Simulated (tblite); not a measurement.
C8H13Al.
Atom-mapped SMILES: `[CH:1]#[C:2]/[C:3]([CH3:4])=[C:5](/[CH3:6])[C@H:7]([CH3:8])[AlH2:9]` (hydrogens: H10 on C1; H11, H12, H13 on C4; H14, H15, H16 on C6; H17 on C7; H18, H19, H20 on C8; H21, H22 on Al9)

Computed with GFN2-xTB (tblite), gas phase: L-BFGS steps from a force-field or distance-geometry start until the largest atomic force falls under 0.01 eV/Å.

Step 10: E = -672.8022 eV
```
atom  x, y, z in Å  |  force x, y, z in eV/Å
C1     -0.9534    2.4549   -1.4666    0.009  -0.067   0.056
C2     -1.0279    1.3985   -0.8777    0.002  -0.197   0.011
C3     -1.2061    0.1470   -0.2290   -0.266   0.104  -0.069
C4     -2.6202   -0.3779   -0.0512    0.128   0.016   0.031
C5     -0.1501   -0.5622    0.1995    0.147  -0.219   0.205
C6     -0.3772   -1.8880    0.8705   -0.044  -0.005   0.027
C7      1.2802   -0.1369    0.0100   -0.169  -0.110   0.005
C8      1.9893    0.1613    1.3468   -0.067   0.041  -0.003
Al9     1.7240    1.1235   -1.4663   -0.102   0.355  -0.350
H10    -1.0570    3.4030   -1.9154    0.147  -0.078   0.034
H11    -2.7639   -0.6938    0.9841   -0.022   0.123  -0.036
H12    -2.7671   -1.2686   -0.6681    0.028   0.119  -0.046
H13    -3.3996    0.3425   -0.3014    0.285   0.060  -0.046
H14     0.5580   -2.3893    1.1050    0.036   0.017  -0.094
H15    -0.9681   -2.5320    0.2146    0.042  -0.031   0.146
H16    -0.9206   -1.7609    1.8105   -0.045  -0.017  -0.104
H17     1.7662   -1.0432   -0.4139    0.131  -0.148   0.163
H18     1.5013    0.9857    1.8638   -0.030   0.009  -0.034
H19     2.0041   -0.6962    2.0189   -0.013  -0.055  -0.015
H20     3.0198    0.4595    1.1486    0.022   0.014  -0.026
H21     2.8406    2.1911   -1.2237   -0.173   0.005  -0.007
H22     1.5173    0.7015   -2.9598   -0.045   0.064   0.151
```

Step 11: E = -672.8223 eV
```
atom  x, y, z in Å  |  force x, y, z in eV/Å
C1     -0.9337    2.4460   -1.4648   -0.003  -0.090   0.068
C2     -1.0147    1.3907   -0.8728    0.026  -0.195  -0.027
C3     -1.1984    0.1368   -0.2300   -0.193   0.085   0.032
C4     -2.6190   -0.3706   -0.0518    0.112   0.023  -0.024
C5     -0.1445   -0.5771    0.2043    0.026  -0.076   0.180
C6     -0.3752   -1.8984    0.8822   -0.001   0.007  -0.054
C7      1.2857   -0.1491    0.0151   -0.198   0.008  -0.166
C8      1.9883    0.1648    1.3526   -0.068  -0.035  -0.118
Al9     1.7040    1.1329   -1.4680   -0.074   0.314  -0.328
H10    -1.0475    3.3943   -1.9119    0.159  -0.084   0.043
H11    -2.7769   -0.6779    0.9841    0.010   0.094  -0.064
H12    -2.7779   -1.2530   -0.6752    0.053   0.028  -0.010
H13    -3.3894    0.3542   -0.3143    0.281   0.121  -0.016
H14     0.5622   -2.4021    1.1034    0.013   0.036  -0.002
H15    -0.9613   -2.5414    0.2255   -0.041  -0.079   0.086
H16    -0.9258   -1.7717    1.8178    0.020  -0.015  -0.092
H17     1.7682   -1.0510   -0.4231    0.170  -0.130   0.252
H18     1.4881    0.9931    1.8539    0.028  -0.059  -0.019
H19     2.0095   -0.6922    2.0243   -0.052  -0.033   0.044
H20     3.0189    0.4608    1.1537    0.016   0.062  -0.019
H21     2.8223    2.2115   -1.2328   -0.235  -0.047   0.003
H22     1.5066    0.7186   -2.9732   -0.050   0.064   0.229
```

Step 12: E = -672.8441 eV
```
atom  x, y, z in Å  |  force x, y, z in eV/Å
C1     -0.9124    2.4346   -1.4614   -0.002  -0.101   0.068
C2     -1.0000    1.3792   -0.8684    0.046  -0.153  -0.065
C3     -1.1917    0.1260   -0.2294   -0.027   0.018   0.145
C4     -2.6160   -0.3624   -0.0530    0.051   0.022  -0.070
C5     -0.1399   -0.5932    0.2120   -0.093   0.099   0.075
C6     -0.3728   -1.9099    0.8940    0.041   0.005  -0.116
C7      1.2886   -0.1620    0.0168   -0.141   0.124  -0.291
C8      1.9861    0.1678    1.3566   -0.054  -0.099  -0.222
Al9     1.6806    1.1488   -1.4755   -0.081   0.183  -0.176
H10    -1.0340    3.3833   -1.9072    0.166  -0.090   0.053
H11    -2.7907   -0.6589    0.9829    0.037   0.050  -0.073
H12    -2.7884   -1.2357   -0.6831    0.074  -0.071   0.023
H13    -3.3728    0.3693   -0.3285    0.234   0.198   0.003
H14     0.5669   -2.4151    1.1018   -0.005   0.050   0.093
H15    -0.9549   -2.5531    0.2388   -0.123  -0.128   0.005
H16    -0.9311   -1.7836    1.8238    0.075  -0.014  -0.046
H17     1.7736   -1.0616   -0.4276    0.165  -0.073   0.322
H18     1.4745    1.0000    1.8429    0.081  -0.126  -0.007
H19     2.0141   -0.6883    2.0307   -0.094   0.019   0.056
H20     3.0179    0.4634    1.1587   -0.024   0.092  -0.020
H21     2.7980    2.2328   -1.2424   -0.264  -0.060   0.013
H22     1.4939    0.7383   -2.9834   -0.062   0.057   0.230
```

Q: Estimate the geometry and energy of step 13. (The exact step hangs on the optimiser's Hessian estimate; all steps are aligned on step 12, rigid shifts and turns removed.)

A: E = -672.8706 eV, largest force 0.373 eV/Å
```
atom  x, y, z in Å  |  force x, y, z in eV/Å
C1     -0.8863    2.4190   -1.4562    0.015  -0.094   0.052
C2     -0.9807    1.3623   -0.8643    0.054  -0.083  -0.091
C3     -1.1847    0.1137   -0.2257    0.164  -0.063   0.230
C4     -2.6121   -0.3521   -0.0559   -0.040   0.019  -0.096
C5     -0.1359   -0.6108    0.2228   -0.162   0.234  -0.085
C6     -0.3695   -1.9242    0.9059    0.063  -0.009  -0.155
C7      1.2894   -0.1755    0.0133   -0.014   0.197  -0.313
C8      1.9826    0.1694    1.3568   -0.031  -0.125  -0.278
Al9     1.6513    1.1711   -1.4884   -0.113  -0.008   0.066
H10    -1.0145    3.3680   -1.9004    0.168  -0.088   0.056
H11    -2.8066   -0.6350    0.9793    0.054  -0.002  -0.063
H12    -2.7997   -1.2165   -0.6917    0.090  -0.157   0.053
H13    -3.3483    0.3918   -0.3455    0.158   0.266   0.011
H14     0.5723   -2.4299    1.1024   -0.016   0.060   0.174
H15    -0.9497   -2.5697    0.2549   -0.178  -0.150  -0.077
H16    -0.9350   -1.7985    1.8299    0.118  -0.010   0.017
H17     1.7832   -1.0752   -0.4270    0.115   0.011   0.355
H18     1.4601    1.0049    1.8291    0.120  -0.180   0.001
H19     2.0177   -0.6827    2.0398   -0.140   0.086   0.001
H20     3.0160    0.4686    1.1647   -0.086   0.094  -0.038
H21     2.7628    2.2572   -1.2539   -0.259  -0.035   0.027
H22     1.4772    0.7636   -2.9907   -0.079   0.036   0.153
```

The energy changes by -0.0265 eV. The first-order estimate −F·Δx gives -0.0355 eV and the mean of the old and new forces, exact on a quadratic surface, -0.0265 eV. The step makes an angle of 71° with the force vector and moves no atom by more than 0.044 Å.

The cost below is that of the whole relaxation. On one thread, Arm Neoverse V1 (aarch64), shared host, this took 2.2 s of wall time.
